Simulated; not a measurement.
A structure relaxed at B3LYP-D4/def2-SVP, charge 0, singlet:

```xyz
9

Si    1.2286   -0.4589    1.9418
Si    0.3005   -2.0286   -1.1330
Si   -2.1654    0.7713    0.2547
Si   -0.1042    1.8766    1.1185
Si   -1.0065    0.3358   -1.9108
Si    1.9349   -0.1879   -0.4878
C    -0.5456   -0.1541    0.2422
C    -0.0302    1.1286   -0.5639
C     0.3880   -1.2827    0.5382
```

**Question.** Give its formula and point group.

**Answer.** the cluster Si6C3 (the lowest singlet isomer of a short search). Point group Cs (tolerance 0.1 Å).

**Question.** Summarise the bond lengths by kind (pairs closer than 1.2 times the sum of covalent radii, bridged metal pairs left out).

**Answer.** 6 × C–Si 1.83 to 2.16 Å; 4 × Si–Si 2.49 to 2.54 Å; 2 × C–C 1.49 to 1.60 Å.

The restricted singlet is unstable towards broken spin symmetry in Hartree–Fock (as tested in another run); at B3LYP-D4/def2-SVP this wasn't settled. The structure comes from a short search, and lower isomers may exist.

The B3LYP-D4/def2-SVP relaxation behind this (9 atoms in its input) took 55 s of wall time on 4 threads of Arm Neoverse V1. Command: `dft run in.yaml --threads 4 --pin off --events-out ev --progress --plain --max-ram 4787MiB`. The host was shared, and the program was a development build.
